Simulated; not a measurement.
The numbers below are computed, except where a source is named.
Mt, 109 electrons, occupied as [Rn] 5f14 6d7 7p2 (a chosen configuration; the ground configuration is not known). Code: a radial shooting solver on a logarithmic mesh with Libxc functionals. Model: scalar-relativistic Kohn-Sham, SCAN, spin-polarised, spherical densities, finite nucleus; open shells are filled with parallel spins first (spin-orbit coupling, left out, can overturn this in heavy ions); meta-GGA in the generalised Kohn-Sham scheme; Fermi nuclear charge, rms radius 6.02 fm (estimated from 0.836 A^(1/3) + 0.57 fm).

Unscreened Slater integrals over Kohn-Sham orbitals (cm^-1). They are taken over the spin-up orbitals.

F0(7p,7p): 50912
F2(7p,7p): 27095
F0(7p,6d): 62578
F2(7p,6d): 21714
G1(7p,6d): 12161
G3(7p,6d): 9107.4
F0(7p,5f): 67230
F2(7p,5f): 8300.2
G2(7p,5f): 1923.9
G4(7p,5f): 1725.7
F0(7p,6p): 65338
F2(7p,6p): 14155
G0(7p,6p): 2263.9
G2(7p,6p): 3143.4
F0(6d,6d): 103840
F2(6d,6d): 54478
F4(6d,6d): 36123
F0(6d,5f): 131580
F2(6d,5f): 37589
F4(6d,5f): 18463
G1(6d,5f): 13436
G3(6d,5f): 11700
G5(6d,5f): 9327.6
F0(6d,6p): 121580
F2(6d,6p): 58083
G1(6d,6p): 64177
G3(6d,6p): 40254
F0(5f,5f): 255580
F2(5f,5f): 129660
F4(5f,5f): 86154
F6(5f,5f): 63903
F0(5f,6p): 182710
F2(5f,6p): 74160
G2(5f,6p): 37548
G4(5f,6p): 29474
F0(6p,6p): 155920
F2(6p,6p): 85677

Derived for the open shells (J is the average intra-shell exchange parameter used in DFT+U). 6d: Racah B = F2/49 - 5 F4/441 = 702.2 cm^-1, C = 35 F4/441 = 2867 cm^-1, C/B = 4.08, F4/F2 = 0.663, J = (F2 + F4)/14 = 6471 cm^-1. 7p: J = F2/5 = 5419 cm^-1.

The calculation behind this took 0.32 s of wall time on one thread (processor not recorded).
